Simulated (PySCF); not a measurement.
## Finite-field polarisability of Se²⁺ (selenium, charge +2)

[Ar] 3d10 4s2 4p2, high-spin 3P determinant. Calculation: PySCF 2.14, in aug-cc-pVQZ-DK (8s7p5d3f2g, 93 functions); the spin-free X2C one-electron Hamiltonian (Gaussian nucleus). Frozen: [Ar] 3d10. Energy changes in a uniform field (μhartree):

```json
{"axis": "x", "F (au)": "0.0046", "HF": "-101.802", "MP2": "-100.038", "CCSD": "-99.755", "CCSD(T)": "-99.742"}
{"axis": "x", "F (au)": "0.0092", "HF": "-407.236", "MP2": "-400.186", "CCSD": "-399.045", "CCSD(T)": "-398.996"}
{"axis": "y", "F (au)": "0.0046", "HF": "-101.161", "MP2": "-99.748", "CCSD": "-99.499", "CCSD(T)": "-99.498"}
{"axis": "y", "F (au)": "0.0092", "HF": "-404.720", "MP2": "-399.069", "CCSD": "-398.073", "CCSD(T)": "-398.068"}
```

By symmetry the remaining axis equals y.

**Question.** Derive α along x at CCSD(T) from the two fields.

**Answer.** With ΔE = −αF²/2 − γF⁴/24, α = −(16 ΔE(F) − ΔE(2F))/(6F²) = 9.427 bohr³.

**Question.** And the mean polarisability at each level?

**Answer.** The components xx, yy, zz at CCSD(T) are 9.427, 9.404, 9.404, the third axis being equal by symmetry to one of the two computed. Means: HF 9.581, MP2 9.437, CCSD 9.412, CCSD(T) 9.412 bohr³.
